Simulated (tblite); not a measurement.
A geometry optimisation, step by step.

Species: C₅H₄N₂O (charge -1 and doublet state).
Numbering: `[CH:1]#[C:2][C@@H:3]([C:4]=[N-:5])[C:6]([NH2:7])=[O:8]` (hydrogens: H9 on C1; H10 on C3; H11, H12 on N7)
Bond orders are those of one Lewis drawing.

Computed with GFN2-xTB (tblite), gas phase: L-BFGS steps from a force-field or distance-geometry start until the largest atomic force falls under 0.01 eV/Å. 14 of its 61 geometries are shown.

Step 0: E = -614.5230 eV, largest atomic force 11.589 eV/Å
```
atom  x, y, z in Å  |  force x, y, z in eV/Å
C1      1.231    1.671    1.392   -0.066  -0.070  -0.082
C2      0.944    0.916    0.494    0.252   0.233   0.208
C3      0.632   -0.028   -0.591   -0.413  -0.475   0.468
C4      1.098   -1.385   -0.332    3.344  -9.906   2.224
N5      1.569   -2.752   -0.046   -3.842  10.696  -2.268
C6     -0.890   -0.038   -0.881    1.502   0.011   0.791
N7     -1.715   -0.348    0.161   -0.618  -0.260   1.277
O8     -1.356    0.203   -1.983   -0.538   0.163  -1.550
H9      1.474    2.349    2.178   -0.150  -0.404  -0.346
H10     1.107    0.337   -1.504    0.144   0.069  -0.215
H11    -2.715   -0.372   -0.012    0.441  -0.125   0.040
H12    -1.379   -0.554    1.097   -0.055   0.068  -0.547
```

Step 5: E = -617.0212 eV, largest atomic force 1.045 eV/Å
```
atom  x, y, z in Å  |  force x, y, z in eV/Å
C1      1.226    1.654    1.379    0.085   0.192   0.307
C2      0.968    0.882    0.494    0.157  -0.422  -0.316
C3      0.637   -0.096   -0.573   -0.285   1.003  -0.076
C4      1.157   -1.412   -0.300    0.094  -0.230   0.235
N5      1.450   -2.536   -0.103   -0.329   0.184  -0.175
C6     -0.852   -0.042   -0.875    0.006  -0.028   0.046
N7     -1.721   -0.352    0.193   -0.114  -0.010   0.153
O8     -1.345    0.202   -2.016    0.255  -0.146   0.048
H9      1.455    2.336    2.158   -0.217  -0.168  -0.211
H10     1.110    0.305   -1.484    0.114  -0.231  -0.047
H11    -2.707   -0.380   -0.009    0.275  -0.110   0.098
H12    -1.376   -0.560    1.111   -0.042  -0.034  -0.063
```

Step 9: E = -617.0856 eV, largest atomic force 0.301 eV/Å
```
atom  x, y, z in Å  |  force x, y, z in eV/Å
C1      1.224    1.642    1.379   -0.003   0.037   0.070
C2      1.000    0.867    0.490   -0.023   0.278  -0.070
C3      0.625   -0.045   -0.575    0.250  -0.110  -0.127
C4      1.163   -1.370   -0.280   -0.041  -0.135   0.004
N5      1.381   -2.514   -0.130   -0.241  -0.165  -0.043
C6     -0.847   -0.046   -0.865    0.046   0.060  -0.051
N7     -1.714   -0.344    0.207   -0.008   0.158   0.067
O8     -1.314    0.180   -2.020   -0.038  -0.139   0.018
H9      1.425    2.326    2.144   -0.021   0.143   0.226
H10     1.126    0.277   -1.497   -0.015   0.093  -0.100
H11    -2.693   -0.400    0.002    0.043  -0.137   0.025
H12    -1.375   -0.572    1.120    0.050  -0.083  -0.020
```

Step 14: E = -617.2513 eV, largest atomic force 0.559 eV/Å
```
atom  x, y, z in Å  |  force x, y, z in eV/Å
C1      1.222    1.653    1.431   -0.065   0.066  -0.281
C2      1.068    0.995    0.429   -0.019  -0.167   0.134
C3      0.710    0.018   -0.611   -0.411   0.066   0.373
C4      1.127   -1.359   -0.247   -0.307   0.086  -0.292
N5      1.052   -2.534   -0.222    0.070   0.167   0.134
C6     -0.790   -0.033   -0.847    0.008  -0.139   0.202
N7     -1.678   -0.197    0.278    0.144   0.265   0.033
O8     -1.266    0.032   -2.013   -0.077  -0.055   0.104
H9      1.325    2.357    2.219   -0.026  -0.273  -0.243
H10     1.168    0.269   -1.589   -0.056  -0.012   0.413
H11    -2.607   -0.542    0.034    0.484   0.018  -0.212
H12    -1.329   -0.659    1.113    0.255  -0.022  -0.365
```

Step 18: E = -617.3449 eV, largest atomic force 0.279 eV/Å
```
atom  x, y, z in Å  |  force x, y, z in eV/Å
C1      1.213    1.671    1.407   -0.025   0.037  -0.013
C2      1.058    0.978    0.436   -0.037  -0.164   0.132
C3      0.679    0.017   -0.582    0.158   0.059  -0.221
C4      1.085   -1.358   -0.279   -0.214  -0.124   0.085
N5      1.052   -2.531   -0.204    0.021   0.028   0.053
C6     -0.795   -0.044   -0.836   -0.070   0.134  -0.126
N7     -1.663   -0.137    0.294   -0.148  -0.165   0.169
O8     -1.282    0.017   -1.998   -0.031  -0.070  -0.087
H9      1.326    2.336    2.207    0.038   0.125   0.114
H10     1.156    0.277   -1.536    0.042   0.068  -0.059
H11    -2.545   -0.552    0.000    0.095   0.079   0.006
H12    -1.282   -0.675    1.066    0.171  -0.007  -0.053
```

Step 23: E = -617.3730 eV, largest atomic force 0.276 eV/Å
```
atom  x, y, z in Å  |  force x, y, z in eV/Å
C1      1.203    1.691    1.405   -0.010  -0.045  -0.015
C2      1.052    0.950    0.468    0.020   0.072  -0.001
C3      0.685    0.024   -0.595   -0.074  -0.020   0.075
C4      1.015   -1.363   -0.282    0.013  -0.131  -0.063
N5      1.030   -2.536   -0.185   -0.098   0.256   0.033
C6     -0.800   -0.014   -0.849   -0.007  -0.030  -0.050
N7     -1.646   -0.132    0.305    0.098  -0.023  -0.089
O8     -1.300   -0.015   -2.009    0.019   0.028  -0.022
H9      1.327    2.347    2.218   -0.007  -0.033  -0.049
H10     1.173    0.299   -1.540    0.063  -0.010   0.073
H11    -2.516   -0.558    0.002   -0.088  -0.021   0.071
H12    -1.223   -0.695    1.036    0.071  -0.045   0.036
```

Step 28: E = -617.3854 eV, largest atomic force 0.202 eV/Å
```
atom  x, y, z in Å  |  force x, y, z in eV/Å
C1      1.196    1.691    1.413   -0.002   0.013   0.017
C2      1.060    0.962    0.466   -0.076  -0.004  -0.046
C3      0.688    0.044   -0.600    0.019  -0.009  -0.045
C4      0.975   -1.349   -0.297   -0.009   0.136   0.041
N5      0.940   -2.514   -0.169   -0.023  -0.193   0.054
C6     -0.797   -0.009   -0.867    0.035  -0.072   0.039
N7     -1.617   -0.149    0.304    0.008  -0.024   0.003
O8     -1.294   -0.036   -2.027   -0.008   0.075   0.013
H9      1.313    2.351    2.222    0.020   0.002   0.018
H10     1.209    0.303   -1.529   -0.007   0.058  -0.041
H11    -2.502   -0.575    0.041    0.011  -0.001  -0.015
H12    -1.167   -0.719    1.016    0.030   0.019  -0.037
```

Step 32: E = -617.3891 eV, largest atomic force 0.143 eV/Å
```
atom  x, y, z in Å  |  force x, y, z in eV/Å
C1      1.193    1.691    1.413   -0.005  -0.009  -0.020
C2      1.045    0.968    0.462    0.008  -0.013   0.026
C3      0.689    0.044   -0.605    0.005   0.012   0.010
C4      0.966   -1.351   -0.293    0.008  -0.093   0.040
N5      0.923   -2.518   -0.152   -0.013   0.142   0.007
C6     -0.793   -0.022   -0.871    0.001   0.005  -0.032
N7     -1.609   -0.157    0.302    0.017   0.007  -0.006
O8     -1.297   -0.021   -2.028   -0.007   0.041  -0.008
H9      1.317    2.350    2.223   -0.007  -0.022  -0.021
H10     1.214    0.317   -1.529   -0.029  -0.023  -0.017
H11    -2.499   -0.577    0.045    0.041  -0.022   0.005
H12    -1.146   -0.723    1.008   -0.019  -0.024   0.017
```

Step 37: E = -617.3908 eV, largest atomic force 0.086 eV/Å
```
atom  x, y, z in Å  |  force x, y, z in eV/Å
C1      1.190    1.690    1.411    0.000   0.003  -0.004
C2      1.044    0.967    0.460    0.011   0.010  -0.020
C3      0.690    0.048   -0.609    0.002  -0.012  -0.002
C4      0.962   -1.346   -0.286    0.002   0.061  -0.020
N5      0.900   -2.510   -0.138    0.003  -0.077   0.038
C6     -0.791   -0.024   -0.877    0.019   0.042   0.034
N7     -1.600   -0.163    0.301   -0.002   0.000  -0.018
O8     -1.297   -0.005   -2.033   -0.012   0.014   0.030
H9      1.313    2.346    2.223   -0.004  -0.003   0.007
H10     1.213    0.315   -1.535    0.002  -0.007  -0.011
H11    -2.486   -0.588    0.050   -0.043  -0.027  -0.022
H12    -1.137   -0.732    1.006    0.023  -0.003  -0.013
```

Step 42: E = -617.3932 eV, largest atomic force 0.092 eV/Å
```
atom  x, y, z in Å  |  force x, y, z in eV/Å
C1      1.188    1.690    1.404    0.008  -0.018  -0.005
C2      1.052    0.970    0.448    0.021  -0.004  -0.002
C3      0.691    0.045   -0.616    0.007   0.003  -0.005
C4      0.968   -1.347   -0.279   -0.015  -0.060   0.035
N5      0.889   -2.505   -0.095    0.006   0.089  -0.022
C6     -0.792    0.000   -0.872   -0.033  -0.015   0.001
N7     -1.599   -0.176    0.299   -0.040  -0.012   0.026
O8     -1.305    0.040   -2.024    0.013   0.012   0.007
H9      1.309    2.337    2.223   -0.009   0.002  -0.021
H10     1.204    0.304   -1.550    0.029   0.005   0.007
H11    -2.479   -0.613    0.037    0.025  -0.004   0.014
H12    -1.125   -0.743    0.998   -0.012   0.002  -0.035
```

Step 46: E = -617.3937 eV, largest atomic force 0.038 eV/Å
```
atom  x, y, z in Å  |  force x, y, z in eV/Å
C1      1.188    1.687    1.403    0.009  -0.002   0.006
C2      1.058    0.971    0.444    0.003   0.003  -0.004
C3      0.692    0.046   -0.619    0.000  -0.001   0.005
C4      0.964   -1.344   -0.275   -0.012   0.030  -0.001
N5      0.877   -2.500   -0.085    0.007  -0.037   0.002
C6     -0.793    0.004   -0.871    0.010   0.002  -0.003
N7     -1.599   -0.180    0.301    0.007   0.010  -0.008
O8     -1.305    0.050   -2.023   -0.011   0.009  -0.005
H9      1.305    2.335    2.221    0.000   0.010  -0.005
H10     1.208    0.302   -1.552    0.001  -0.001   0.008
H11    -2.474   -0.623    0.038   -0.014  -0.011  -0.001
H12    -1.119   -0.749    0.992   -0.001  -0.012   0.008
```

Step 51: E = -617.3940 eV, largest atomic force 0.013 eV/Å
```
atom  x, y, z in Å  |  force x, y, z in eV/Å
C1      1.192    1.686    1.403    0.002   0.009   0.002
C2      1.060    0.971    0.443   -0.003   0.004   0.002
C3      0.691    0.045   -0.617   -0.005  -0.002  -0.002
C4      0.961   -1.344   -0.273   -0.007  -0.007  -0.002
N5      0.886   -2.502   -0.083   -0.001   0.009  -0.007
C6     -0.795    0.005   -0.871   -0.006  -0.005   0.006
N7     -1.601   -0.182    0.300   -0.002  -0.012   0.005
O8     -1.308    0.059   -2.023    0.012   0.004   0.003
H9      1.306    2.338    2.218    0.004   0.008   0.006
H10     1.208    0.300   -1.550   -0.001  -0.011  -0.005
H11    -2.477   -0.626    0.036    0.012   0.004  -0.002
H12    -1.121   -0.752    0.991   -0.005   0.000  -0.007
```

Step 55: E = -617.3941 eV, largest atomic force 0.013 eV/Å
```
atom  x, y, z in Å  |  force x, y, z in eV/Å
C1      1.194    1.688    1.404   -0.004   0.009  -0.008
C2      1.060    0.974    0.443    0.009   0.000  -0.002
C3      0.691    0.045   -0.616   -0.002  -0.002   0.003
C4      0.955   -1.344   -0.272    0.001   0.001   0.008
N5      0.885   -2.501   -0.084   -0.004  -0.006  -0.005
C6     -0.795    0.005   -0.870    0.002   0.001   0.002
N7     -1.602   -0.185    0.300    0.003  -0.006  -0.003
O8     -1.306    0.066   -2.022   -0.001   0.000   0.002
H9      1.307    2.343    2.217    0.003  -0.002   0.001
H10     1.209    0.295   -1.550   -0.002   0.007   0.005
H11    -2.476   -0.629    0.035   -0.004   0.001  -0.003
H12    -1.121   -0.757    0.989   -0.001  -0.003   0.000
```

Step 60: E = -617.3942 eV, largest atomic force 0.008 eV/Å
```
atom  x, y, z in Å  |  force x, y, z in eV/Å
C1      1.195    1.692    1.401   -0.002   0.002   0.000
C2      1.064    0.976    0.443   -0.002  -0.003   0.004
C3      0.691    0.045   -0.614    0.003   0.002   0.001
C4      0.951   -1.344   -0.269    0.005  -0.005  -0.004
N5      0.883   -2.503   -0.087   -0.002   0.005   0.001
C6     -0.794    0.005   -0.869   -0.001  -0.001  -0.002
N7     -1.602   -0.188    0.300   -0.002   0.002   0.002
O8     -1.305    0.070   -2.021   -0.001   0.002   0.000
H9      1.308    2.345    2.217    0.003   0.003  -0.003
H10     1.208    0.293   -1.548    0.003   0.000   0.001
H11    -2.476   -0.631    0.033   -0.001   0.000   0.001
H12    -1.122   -0.761    0.988   -0.003  -0.005  -0.001
```

**Question.** Summarise the path.

**Answer.** The energy falls by 277.03 kJ/mol from step 0 to step 60; nine tenths of that is first reached at step 10. It falls at every step. The largest force goes from 11.589 to 0.008 eV/Å. Among the bonds C4=N5 changes most, from 1.474 to 1.175 Å; the atoms move by 0.285 Å rms after alignment.

What follows is the cost of the whole relaxation. On an Arm Neoverse V1 with one thread, no GPU (shared host), this took 0.34 s wall.
